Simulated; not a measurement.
```yaml
crystal:
  periodic: [false, false, false]
  atoms:
    - {symbol: C, position_ang: [-1.434817, 0.809604, 1.196184]}
    - {symbol: C, position_ang: [-0.252226, -0.198920, 1.008284]}
    - {symbol: C, position_ang: [0.356310, -0.348142, -0.198972]}
    - {symbol: N, position_ang: [0.263281, 0.065206, -1.590365]}
    - {symbol: Si, position_ang: [1.504651, -1.216830, -1.215659]}
    - {symbol: H, position_ang: [-1.128550, 1.598102, 1.869003]}
    - {symbol: H, position_ang: [-1.787432, 1.376444, 0.039912]}
    - {symbol: H, position_ang: [-2.258679, 0.373783, 1.730538]}
    - {symbol: H, position_ang: [0.089938, -0.709667, 1.911872]}
    - {symbol: H, position_ang: [0.092496, 1.090609, -1.744164]}
    - {symbol: H, position_ang: [1.740285, -2.443232, -1.937188]}
    - {symbol: H, position_ang: [3.101580, -0.438074, -1.067394]}
basis:
  gaussian: {orbitals: cc-pVDZ}
magnetization: {spin_polarized: true, initial_magnetization: 1}
hamiltonian: {xc: {name: B3LYP}}
output: {forces: true}
```

```sh
$ dft run in.yaml --threads 4 --pin off --events-out ev --progress --plain --max-ram 10444MiB
```

How does the program answer? (An estimate is asked.)

Computed: The program refused the input.
```
Error: a molecule whose nuclei and cores have a total charge of 46 cannot have a net charge of 0 together with 1 unpaired electrons
```

B3LYP here is the variant with VWN-RPA as its local correlation; programs differ in this.
